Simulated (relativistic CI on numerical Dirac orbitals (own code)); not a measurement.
## Lv LXX: sensitivity of the levels to the model

Base calculation: Dirac-Coulomb-Breit CI, orbitals from a KLI potential per configuration, QED by a radiative potential, unscaled Slater integrals.

Configurations in the expansion (outside the closed core [Ar] 3d10): 4s2 4p6 4d10 4f, 4s2 4p6 4d9 4f2, 4s2 4p5 4d10 4f2, 4s2 4p6 4d10 5s, 4s2 4p4 4d10 4f3, 4s2 4p6 4d10 5p, 4s2 4p6 4d9 4f 5s, 4s 4p6 4d10 4f2, 4s2 4p6 4d8 4f2 5s, 4s2 4p6 4d10 5d, 4s2 4p6 4d9 5s2, 4s2 4p6 4d9 4f 5p, 4s2 4p6 4d10 5f, 4s2 4p6 4d9 5s 5p, 4s2 4p6 4d8 4f 5s2, 4s2 4p6 4d10 5g. Levels of other configurations are missing.

Variants: (1) QED terms removed; (2) one mean potential for all configurations. Shifts of the energy above 4s2 4p6 4d10 4f 2F°_5/2, in eV, for the lowest level and the first level of each name with at least 55 % of one term (blank where a level changes its place among those of its configuration and J or its character, or is not in the variant):

```csv
Level,Base,Δ(1),Δ(2)
4s2 4p6 4d10 4f 2F°_5/2,0.000,0.000,0.000
4s2 4p6 4d10 4f 2F°_7/2,56.390,-0.174,+0.008
4s2 4p6 4d9 4f2 4F_3/2,406.103,+0.473,-0.410
4s2 4p6 4d9 4f2 4K_15/2,463.447,+0.305,-0.418
4s2 4p6 4d9 4f2 2L_17/2,471.800,+0.304,-0.414
4s2 4p6 4d9 4f2 2K_15/2,487.907,+0.300,-0.412
4s2 4p6 4d9 4f2 2I_13/2,490.102,+0.301,-0.411
4s2 4p6 4d9 4f2 4K_17/2,519.307,+0.134,-0.424
4s2 4p6 4d9 4f2 4I_15/2,529.841,+0.137,-0.422
```

At this charge energies of transitions that change n are usually good to better than 1 %, and those within a shell (Δn = 0) to a few per cent.

Ionisation energy from the two ground configurations alone: base 4870.57 eV.

LS names give the leading component of a level, which can be under half, so a name can repeat, a term be missing and a line seem to break the LS rules.

Cost: 3 timed runs behind this needed 1.1 to 1.6 s of wall time each, on one thread (processor not recorded).
